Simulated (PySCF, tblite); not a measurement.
Isomers of C5H15NSSi, one GFN2-xTB conformer each. Single-point energies are computed at PBE0/pcSseg-1 (PySCF, gas phase, no added dispersion term), electronic only.

**Question.** Rank them by PBE0/pcSseg-1 energy, lowest first (kJ/mol).
A. `[CH3:1][S:2][SiH2:3][C:4]([CH3:5])([CH3:6])[CH2:7][NH2:8]` with C1–S2–Si3–C4 -174°, S2–Si3–C4–C5 -165°, Si3–C4–C7–N8 -53°, C4–C7–N8–H 78° and -164°
B. `[CH3:1][CH:2]([CH3:3])[CH2:4][N:5]([CH3:6])[SiH2:7][SH:8]` with C1–C2–C4–N5 -175°, C2–C4–N5–C6 -100°, C4–N5–Si7–S8 27°, N5–Si7–S8–H 170°
C. `[CH3:1][S:2][SiH2:3][CH2:4][CH2:5][N:6]([CH3:7])[CH3:8]` with C1–S2–Si3–C4 -178°, S2–Si3–C4–C5 -177°, Si3–C4–C5–N6 -167°, C4–C5–N6–C7 164°
D. `[CH3:1][CH:2]([CH3:3])[C@H:4]([CH3:5])[NH:6][SiH2:7][SH:8]` with C1–C2–C4–C5 -177°, C2–C4–N6–Si7 -137°, C4–N6–Si7–S8 180°, N6–Si7–S8–H -178°
E. `[CH3:1][CH2:2][NH:3][SiH2:4][S:5][CH:6]([CH3:7])[CH3:8]` with C1–C2–N3–Si4 -86°, C2–N3–Si4–S5 175°, N3–Si4–S5–C6 176°, Si4–S5–C6–C7 154°

**Answer.** D (0.0), E (13.8), B (37.0), A (70.2), C (107.4).

As drawn, the lowest has an N–H bond and an S–H bond, which the highest lacks; the highest has an Si–C bond, which the lowest lacks. GFN2-xTB itself gives, in the same order: 0.0, 28.6, 12.3, 149.4, 140.0. Both levels put the same isomer lowest; measured from each level's own lowest isomer, the values differ by up to 79.2 kJ/mol (CS[SiH2]C(C)(C)CN: 149.4 against 70.2).

**Question.** Which frontier levels, dipoles and rotational constants go with these structures?

**Answer.** 
| SMILES | HOMO (eV, PBE0/pcSseg-1) | LUMO (eV) | dipole (D) | A, B, C (MHz) |
| --- | --- | --- | --- | --- |
| CC(C)[C@H](C)N[SiH2]S | -6.89 | 0.31 | 1.77 | 2719, 621.9, 556.5 |
| CCN[SiH2]SC(C)C | -6.61 | 0.15 | 1.24 | 3993, 535.8, 516.4 |
| CC(C)CN(C)[SiH2]S | -6.37 | 0.50 | 1.62 | 1663, 1001, 728.3 |
| CS[SiH2]C(C)(C)CN | -6.69 | 0.40 | 0.33 | 2162, 866.2, 785.3 |
| CS[SiH2]CCN(C)C | -6.26 | 0.37 | 1.72 | 4739, 441.0, 416.6 |

**Question.** What happens when harmonic zero-point energies from GFN2-xTB frequencies are added?

**Answer.** 
| SMILES | ZPE (kJ/mol) | electronic (kJ/mol) | with ZPE (kJ/mol) |
| --- | --- | --- | --- |
| CC(C)[C@H](C)N[SiH2]S | 500.3 | 0.0 | 0.0 |
| CCN[SiH2]SC(C)C | 506.1 | 13.8 | 19.7 |
| CC(C)CN(C)[SiH2]S | 500.5 | 37.0 | 37.2 |
| CS[SiH2]C(C)(C)CN | 504.6 | 70.2 | 74.5 |
| CS[SiH2]CCN(C)C | 501.6 | 107.4 | 108.7 |

The zero-point energies span 5.8 kJ/mol. The order is unchanged.

Wall times with 23 atoms in the input: PBE0/pcSseg-1 NMR shielding in PySCF (5 runs), 68 s to 2.1 min each. They ran on one thread of various Arm Neoverse and Intel Xeon processors. The hosts were shared with other jobs.
